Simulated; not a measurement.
Results of a calculation; reference values are marked as such.
Kinetic energies: the exact non-interacting value of the Kohn-Sham orbitals and orbital-free approximations, in hartree. Species: Re [Xe] 4f14 5d5 6s2; Zn [Ar] 3d10 4s2; Zr4+ [Kr]; Ca+ [Ar] 4s1. Code: a radial shooting solver on a logarithmic mesh with Libxc functionals. Model: non-relativistic Kohn-Sham, LDA (Slater exchange, Perdew-Wang correlation), spin-polarised, spherical densities, point nucleus. Every spin shell is full or empty, so the densities are truly spherical. Functionals are evaluated on that one density, not self-consistently.

functional           Re       Zn     Zr4+      Ca+
exact           15774.7  1774.69  3531.35  674.445
Thomas-Fermi      15025   1661.8   3331.2   627.54
TF + vW           20733   2536.3   4911.9   1009.1
TF + vW/9         15660   1759.0   3506.8   669.93
LC94              15772   1772.5   3533.6   674.88
APBEK             15776   1774.1   3536.0   675.67
revAPBEK          15799   1778.4   3543.1   677.77
Thakkar           15649   1764.6   3513.8   672.91
Pearson           15634   1751.6   3496.1   664.88
LKT               18340   2187.7   4270.3   862.25
PG1               17775   2101.5   4114.1   825.22
DePristo-Kress    15738   1771.0   3529.1   674.45

Time and hardware: 4 timed runs behind this took 0.2 to 0.44 s of wall time each, on one thread of Arm Neoverse N1. The hosts were shared with other jobs, which can slow a run.
